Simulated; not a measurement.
Species: Be+. Configuration: 1s1 2s1 3s1 (not the ground configuration).

Calculated with a radial shooting solver on a logarithmic mesh with Libxc functionals: non-relativistic Kohn-Sham, B86b exchange with PBE correlation, spin-polarised, spherical densities, point nucleus; open shells are filled with parallel spins first.

Energy parts (eV):
total: -262.126
kinetic: 261.662
electron-nucleus: -553.968
Hartree: 76.582
exchange-correlation: -46.402

Orbitals (lengths in bohr, moments of r in powers of bohr; <r^-3> diverges for s and p1/2):
orbital	occ.	eigenvalue (eV)	<r^-3>	<r^4>
1s up	1	-167.0113	-	0.09780
2s up	1	-24.2636	-	22.95
2p up	0	-20.6833	1.455	19.80
3s up	1	-7.0489	-	955.0

The highest occupied level is 3s up at -7.049 eV. The configuration is held as typed, so some empty levels lie below it. Virial ratio -V/T = 2.00177. Summed over all electrons, <r^2> = 29.51 bohr^2, which gives a Langevin (diamagnetic) susceptibility term of -23.4 x 10^-6 cm^3/mol. The spin density at the nucleus is 22.40 e/bohr^3 (1s 20.41, 2s 1.71, 3s 0.29), a Fermi contact field of 1.17e+03 T. Spin moment in Bohr magnetons: 3. The density falls to 0.001 e/bohr^3 at r = 4.76 bohr.

Run on one thread of a shared host, so times are rough (Arm Neoverse N1): 0.09 s of CPU time, 0.09 s wall, 14 iterations on 2546 mesh points.
